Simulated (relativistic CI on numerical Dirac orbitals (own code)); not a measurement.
Line list: Forbidden lines, Pa88+

Method of calculation: Dirac-Coulomb-Breit CI, KLI orbitals optimised for each configuration, model QED, unscaled Slater integrals (own radial code, finite nucleus).

Configuration list (outside the closed core 1s2): 2s, 2p, 3s, 3p, 3d, 4s, 4p, 4d, 4f, 5s, 5p, 5d, 5f, 5g. Levels of other configurations are missing.

| λ vac (Å) | Lower | Upper | Type | A (s⁻¹) | log gf |
| --- | --- | --- | --- | --- | --- |
| 0.4540 | 2p 2P°_1/2 [2] | 5f 2F°_5/2 [20] | E2 | 1.55e+13 | -2.54 |
| 0.4990 | 2p 2P°_1/2 [2] | 4f 2F°_5/2 [13] | E2 | 2.23e+13 | -2.30 |
| 0.5304 | 2p 2P°_3/2 [3] | 5f 2F°_7/2 [23] | E2 | 1.87e+13 | -2.20 |
| 0.5920 | 2p 2P°_3/2 [3] | 4f 2F°_7/2 [15] | E2 | 2.78e+13 | -1.93 |
| 1.5918 | 3d 2D_5/2 [8] | 5g 2G_9/2 [24] | E2 | 5.53e+12 | -1.68 |

Terms are leading LS components. Brackets give the number of a level in order of energy, since labels repeat. The list gives strong lines, with weight on those to low levels. Levels whose partners in the same complex of configurations lie outside the list can be far off, and so can their lines. Rates are taken at the computed energies, electric ones in the length gauge.

At this charge energies of transitions that change n are usually good to better than 1 %, and those within a shell (Δn = 0) to a few per cent.

The run behind this needed 0.65 s (wall time) on one thread (processor not recorded).
